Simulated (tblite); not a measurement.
Run record: tight-binding relaxation, `CCOC1(C(F)F)C[SiH2]C1`.

Computed with GFN2-xTB geometry optimisation, gas phase (tblite 0.8.0). Start geometry: from a force field or distance geometry. A driver script takes a list of jobs; this job's settings line and coordinates (Å) are shown.

Command:
```bash
OMP_NUM_THREADS=1 python probes_run.py task.json out
```

Input:
```
{"job": {"kind": "relax", "xc": "GFN2-xTB", "basis": "xTB"}, "charge": 0, "multiplicity": 1}
C      3.052700     0.340900     0.045900
C      1.800500    -0.490700    -0.203700
O      0.751700     0.035000     0.598700
C     -0.637400    -0.272200     0.203700
C     -0.877100    -1.802800     0.254000
F     -2.192500    -2.069800     0.002100
F     -0.177000    -2.395500    -0.759600
C     -1.124800     0.410000    -1.123300
Si    -1.768300     1.855300    -0.120500
C     -1.687300     0.467900     1.144800
H      3.307500     0.341400     1.107300
H      2.859900     1.383000    -0.234100
H      3.886500    -0.035600    -0.520000
H      1.994900    -1.529600     0.111200
H      1.543300    -0.470600    -1.254600
H     -0.594200    -2.248400     1.215000
H     -0.351000     0.669400    -1.844400
H     -1.926400    -0.140800    -1.652200
H     -3.149100     2.298600    -0.463700
H     -0.776000     2.945300     0.088300
H     -2.644200    -0.036200     1.280700
H     -1.302100     0.764700     2.123600
```

Output:
```
step      E/eV     max force
  0    -930.49352    2.081
  1    -930.63176    1.091
  2    -930.70730    0.669
  3    -930.74789    0.501
  4    -930.78822    0.547
  5    -930.81039    0.360
  6    -930.83088    0.315
  7    -930.84384    0.242
  8    -930.85238    0.199
  9    -930.85867    0.185
... (164 lines left out)
174    -930.95961    0.010
175    -930.95964    0.014
176    -930.95968    0.016
177    -930.95973    0.015
178    -930.95979    0.017
179    -930.95986    0.018
180    -930.95993    0.020
181    -930.95999    0.017
182    -930.96003    0.012
183    -930.96005    0.010
```

«max force» is the largest atomic force in eV/Å.

From which step on does the largest force stay under 0.1 eV/Å, and how much energy is left to gain from there?

From step 98 (0.061 eV/Å), 16.9 meV above the end.

Summary of the converged run: energy lowered by 10.8 kcal/mol over 183 steps; largest atomic force 0.010 eV/Å at the end.

Where do the atoms end?

0.702 Å rms from the input after alignment:
```
atom  x, y, z in Å
C1     3.1502   -0.0028    0.1291
C2     1.7915   -0.5877   -0.2228
O3     0.8248   -0.0043    0.6384
C4    -0.5173   -0.0657    0.2253
C5    -0.9995   -1.5211    0.1637
F6    -2.3516   -1.5773    0.0663
F7    -0.5365   -2.1792   -0.9307
C8    -0.8694    0.6823   -1.0822
Si9   -2.3634    1.5108   -0.2256
C10   -1.3987    0.7152    1.2202
H11    3.3780   -0.2015    1.1727
H12    3.1449    1.0733   -0.0227
H13    3.9166   -0.4495   -0.4980
H14    1.8051   -1.6787   -0.0916
H15    1.5452   -0.3743   -1.2699
H16   -0.6951   -2.0939    1.0523
H17   -0.0731    1.3784   -1.3388
H18   -1.0342    0.0277   -1.9344
H19   -3.6568    0.9059   -0.5160
H20   -2.3819    2.9717   -0.2491
H21   -1.9177    0.0835    1.9359
H22   -0.7715    1.4069    1.7769
```

Estimate the wall time. Hardware: an Intel Xeon at 2.50 GHz with one thread, no GPU, on a shared host.

About 5.5 s.
Labels such as C1 count atoms from 1, the log's own numbers from 0.
